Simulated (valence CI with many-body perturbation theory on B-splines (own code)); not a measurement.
# Md95+: electric-dipole lines

Method: relativistic CI+MBPT: four valence electrons over a frozen Dirac-Fock core [He], radial functions for each j: 11 s, 11 p, 9 d, 7 f, 5 g, 2 h, 1 i, with the one-electron correlation potential Σ1 (screened to all orders), the two-electron term Σ2, the three-electron term Σ3, Breit, model QED; selected single and double excitations, second order for the rest (own B-spline code, finite nucleus).

The last digits are not significant, and no measured levels were compared; by estimate large intervals hold to a few tenths of a per cent, small ones and those within an open d or f shell to about a per cent. Among the levels kept, up to 330 cm⁻¹ of a level comes from second order outside the variational space, and about a tenth of that is noise between levels of different J, which matters for small intervals.

Lines 51 to 100 of 251 in falling wavelength, among levels below 253500 × 10³ cm⁻¹, chosen from the strongest by gf and those to the six lowest levels. Wavelengths and rates use the calculated energies. Electric multipoles are in the length gauge, E1 and E2 with the static RPA response of the core. Weak lines are less certain than strong ones. Lines between different terms over intervals too small for the method are left out, as are lines whose strength nearly cancels. The highest levels of a list are the least certain.

Levels are named by their leading jj configuration (3d3/2^4 stands for four electrons in 3d with j = 3/2), which in mixed levels can hold well under half, so a name can repeat and another be missing. Letters in brackets count levels of one name in rising energy.

```
λ vac (Å)                           Upper                       Lower   A (s⁻¹)  log gf  Branch %
    2.210             (2s 2p1/2^2 4s) J=1      (2s 2p1/2^2 3p3/2) J=1  5.43e+13   -0.92       6.5
    2.204             (2s^2 2p1/2 4s) J=0      (2s^2 2p1/2 3p3/2) J=1  3.28e+14   -0.62      41.0
    2.203             (2s 2p1/2^2 4s) J=1      (2s 2p1/2^2 3p3/2) J=2  2.51e+14   -0.26      30.2
    2.203             (2s^2 2p1/2 4s) J=1      (2s^2 2p1/2 3p3/2) J=1  5.43e+13   -0.93       6.2
    2.202             (2s 2p1/2^2 4s) J=0      (2s 2p1/2^2 3p3/2) J=1  3.28e+14   -0.62      39.3
    2.202             (2s^2 2p1/2 4s) J=1      (2s^2 2p1/2 3p3/2) J=2  2.74e+14   -0.22      31.2
    2.125              (2s^2 2p3/2^2) J=2      (2s 2p1/2^2 2p3/2) J=1  1.16e+12   -2.41      24.7
    2.088              (2s^2 2p3/2^2) J=0      (2s 2p1/2^2 2p3/2) J=1  2.49e+12   -2.79      51.2
    2.087          (2s^2 2p1/2 4p3/2) J=1      (2s^2 2p1/2 3d5/2) J=2  4.72e+13   -1.03      25.6
    2.086          (2s^2 2p1/2 4p3/2) J=2      (2s^2 2p1/2 3d5/2) J=3  4.55e+13   -0.83      24.6
    2.075              (2s^2 2p3/2^2) J=2      (2s 2p1/2^2 2p3/2) J=2  1.23e+12   -2.40      26.4
    1.901          (2s^2 2p1/2 4d3/2) J=2      (2s^2 2p1/2 3p3/2) J=2  9.49e+13   -0.59      11.9
    1.899          (2s^2 2p1/2 4d3/2) J=1      (2s^2 2p1/2 3p3/2) J=1  8.75e+13   -0.85       2.3
    1.804      (2s 2p1/2 2p3/2^2) J=2 [a]      (2s^2 2p1/2 2p3/2) J=2  1.20e+12   -2.53       1.4
    1.800      (2s 2p1/2 2p3/2^2) J=2 [a]      (2s^2 2p1/2 2p3/2) J=1  8.50e+13   -0.69      96.3
    1.793          (2s 2p1/2 2p3/2^2) J=3      (2s^2 2p1/2 2p3/2) J=2  8.27e+13   -0.55      99.5
    1.777           (2p1/2^2 2p3/2^2) J=2      (2s 2p1/2^2 2p3/2) J=1  2.51e+14   -0.23      48.6
    1.775                (2s 2p3/2^3) J=2          (2s^2 2p3/2^2) J=2  2.60e+14   -0.21      98.2
    1.774             (2p1/2 2p3/2^3) J=1  (2s 2p1/2 2p3/2^2) J=1 [b]  8.94e+13   -0.90      11.2
    1.772             (2p1/2 2p3/2^3) J=1  (2s 2p1/2 2p3/2^2) J=2 [b]  7.17e+13   -0.99       9.0
    1.772             (2p1/2 2p3/2^3) J=1  (2s 2p1/2 2p3/2^2) J=1 [a]  3.87e+14   -0.26      48.5
    1.770             (2p1/2 2p3/2^3) J=2  (2s 2p1/2 2p3/2^2) J=1 [b]  1.01e+14   -0.62      12.9
    1.768             (2p1/2 2p3/2^3) J=2  (2s 2p1/2 2p3/2^2) J=2 [b]  4.77e+14    0.05      60.7
    1.768          (2p1/2^2 2p3/2 3s) J=1         (2s 2p1/2^2 3s) J=0  1.83e+14   -0.59      10.7
    1.768             (2p1/2 2p3/2^3) J=2  (2s 2p1/2 2p3/2^2) J=1 [a]  7.42e+13   -0.76       9.4
    1.766                (2s 2p3/2^3) J=1          (2s^2 2p3/2^2) J=0  1.71e+14   -0.62      26.8
    1.764                   (2p3/2^4) J=0            (2s 2p3/2^3) J=1  1.05e+15   -0.31      99.5
    1.763             (2p1/2 2p3/2^3) J=1      (2s 2p1/2 2p3/2^2) J=0  8.61e+13   -0.92      10.8
    1.761  (2s 2p1/2 2p3/2 3p1/2) J=1 [b]      (2s^2 2p1/2 3p1/2) J=1  3.62e+14   -0.30      15.3
    1.761  (2s 2p1/2 2p3/2 3p1/2) J=2 [c]      (2s^2 2p1/2 3p1/2) J=1  3.31e+14   -0.11      22.1
    1.761      (2s 2p1/2 2p3/2 3p1/2) J=0      (2s^2 2p1/2 3p1/2) J=1  3.70e+14   -0.76      14.3
    1.761     (2s 2p1/2 2p3/2 3s) J=1 [b]         (2s^2 2p1/2 3s) J=1  2.64e+14   -0.43      13.2
    1.761       (2p1/2^2 2p3/2 3p1/2) J=1      (2s 2p1/2^2 3p1/2) J=0  1.77e+14   -0.61       4.9
    1.761  (2s 2p1/2 2p3/2 3p1/2) J=1 [c]      (2s^2 2p1/2 3p1/2) J=0  3.52e+14   -0.31      18.9
    1.760         (2s 2p1/2 2p3/2 3s) J=0         (2s^2 2p1/2 3s) J=1  3.69e+14   -0.77      18.0
    1.760     (2s 2p1/2 2p3/2 3s) J=1 [b]         (2s^2 2p1/2 3s) J=0  9.27e+13   -0.89       4.6
    1.760       (2p1/2^2 2p3/2 3p1/2) J=2      (2s 2p1/2^2 3p1/2) J=1  2.60e+14   -0.22       7.2
    1.760       (2p1/2^2 2p3/2 3p1/2) J=1      (2s 2p1/2^2 3p1/2) J=1  8.94e+13   -0.90       2.5
    1.758          (2s 2p1/2 2p3/2^2) J=0      (2s^2 2p1/2 2p3/2) J=1  2.70e+14   -0.90      99.6
    1.757          (2s 2p1/2^2 2p3/2) J=1          (2s^2 2p1/2^2) J=0  3.52e+14   -0.31     100.0
    1.756     (2s 2p1/2 2p3/2 3s) J=2 [c]         (2s^2 2p1/2 3s) J=1  3.23e+14   -0.13      28.8
    1.756     (2s 2p1/2 2p3/2 3s) J=1 [c]         (2s^2 2p1/2 3s) J=1  9.72e+13   -0.87       9.6
    1.755     (2s 2p1/2 2p3/2 3s) J=1 [c]         (2s^2 2p1/2 3s) J=0  2.39e+14   -0.48      23.5
    1.755          (2p1/2^2 2p3/2 3s) J=2         (2s 2p1/2^2 3s) J=1  2.57e+14   -0.23      29.1
    1.753      (2s 2p1/2 2p3/2^2) J=1 [a]      (2s^2 2p1/2 2p3/2) J=2  5.40e+13   -1.13      10.1
    1.753      (2s 2p1/2 2p3/2^2) J=2 [b]      (2s^2 2p1/2 2p3/2) J=2  4.88e+14    0.05      92.2
    1.751          (2p1/2^2 2p3/2 3s) J=1         (2s 2p1/2^2 3s) J=1  8.66e+13   -0.92       5.0
    1.751           (2p1/2^2 2p3/2^2) J=0      (2s 2p1/2^2 2p3/2) J=1  5.40e+14   -0.61      99.9
    1.751      (2s 2p1/2 2p3/2^2) J=1 [b]      (2s^2 2p1/2 2p3/2) J=2  2.71e+14   -0.43      95.0
    1.750      (2s 2p1/2 2p3/2^2) J=1 [a]      (2s^2 2p1/2 2p3/2) J=1  4.79e+14   -0.18      89.4
```

Question: How does gf follow from A for the line at 2.210 Å?

Answer: gf = 1.4992 × (2J+1)_upper × A / σ², with σ = 45256689 cm⁻¹ and 2J+1 = 3: gf = 0.119.

The run behind this took 4.1 min on one thread of Intel Xeon Platinum 8259CL (Skylake/Cascade Lake). The host was shared, so the time is rough.
